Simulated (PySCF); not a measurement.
C₃H₆B₂.
Geometry (PBE0-D3(BJ)/def2-SVP, Å), atoms numbered from 1 in this order:
```xyz
11
C3H6B2 angstrom
B      2.6039    0.5017    0.2397
B      1.0768    0.1321   -0.2826
C     -0.2347    0.0559    0.5376
C     -1.5826    0.3663   -0.1319
C     -1.3722   -0.8785    0.0961
H      3.0349    1.6366    0.2307
H      3.3881   -0.3519    0.6014
H      0.9759   -0.1106   -1.4761
H     -0.1893    0.2628    1.6194
H     -2.1896    1.1915   -0.4913
H     -1.6635   -1.9242    0.0852
```

Theory: PySCF, PBE0-D3(BJ)/def2-SVP geometry optimisation, gas phase.

Take the most abundant isotopes and a rigid rotor. The values belong to one conformer with, in the numbering `[BH2:1][BH:2][CH:3]1[CH:4]=[CH:5]1`, B1–B2–C3–C4 150°.

Question: Give the principal moments of inertia and the rotational constants in GHz.

Answer: Ia = 27.08, Ib = 184.59, Ic = 191.90 u·Å²; 505379 MHz·u·Å²/I gives 18660, 2738 and 2634 MHz, that is A = 18.660, B = 2.7379, C = 2.6335 GHz.

Question: Classify the top.

Answer: A near-prolate asymmetric top; Ray's κ = -0.987.

Question: What does the inertial defect say?

Answer: Not planar: Δ = Ic − Ia − Ib = -19.77 u·Å². For a rigid frame Δ = −2 Σ m c², so Σ m c² = 9.89 u·Å² lies off the ab plane: 5.33 from hydrogen and 4.56 from heavier atoms. The atom farthest from that plane is 1.62 Å away.

Question: Give the other two planar moments, Paa and Pbb, and the rms extents of the mass along the axes.

Answer: Paa = Σ m a² = (Ib + Ic − Ia)/2 = 174.70 and Pbb = Σ m b² = (Ia + Ic − Ib)/2 = 17.20 u·Å². With the mass M = 64.07 u, the rms extents √(P/M) along a, b and c are 1.65, 0.52, 0.39 Å.

Question: Predict some low-J microwave lines.

Answer: The dipole components are |μa| = 1.63 D, |μb| = 0.00 D, |μc| = 0.14 D; the mirror of this Cs structure is the ac plane, so μb vanishes by symmetry and there are no b-type lines. Intensities carry the squares of the components, which stand as 1.00 : 0.01 (a : c). Some lines, for components of 0.1 D or more:

```tsv
type	branch	J(Ka,Kc)	MHz	lower level (cm⁻¹)
a	R	1(0,1) ← 0(0,0)	5371	0.000
a	R	2(1,2) ← 1(1,1)	10638	0.710
a	R	2(1,1) ← 1(1,0)	10847	0.714
c	Q	3(1,3) ← 3(0,3)	15663	1.075
c	Q	1(1,1) ← 1(0,1)	15922	0.179
a	R	3(0,3) ← 2(0,2)	16112	0.537
a	R	3(2,2) ← 2(2,1)	16114	2.669
a	R	3(2,1) ← 2(2,0)	16116	2.669
a	R	3(1,2) ← 2(1,1)	16270	1.076
c	R	3(1,2) ← 2(0,2)	32402	0.537
c	Q	3(3,1) ← 3(2,1)	79869	3.206
c	R	3(3,1) ← 2(2,1)	95985	2.669
```

No PBE0-D3(BJ)/def2-SVP frequencies stand behind this structure, so it isn't proved a minimum. Zero-point vibration and centrifugal distortion are left out. Quadrupole hyperfine structure (11B) is left out.

Time and hardware: the PBE0-D3(BJ)/def2-SVP geometry optimisation behind this (11 atoms in its input) took 18 s (wall time) on one thread of Arm Neoverse V2, with a peak memory of 0.4 GiB. The host was shared with other jobs.
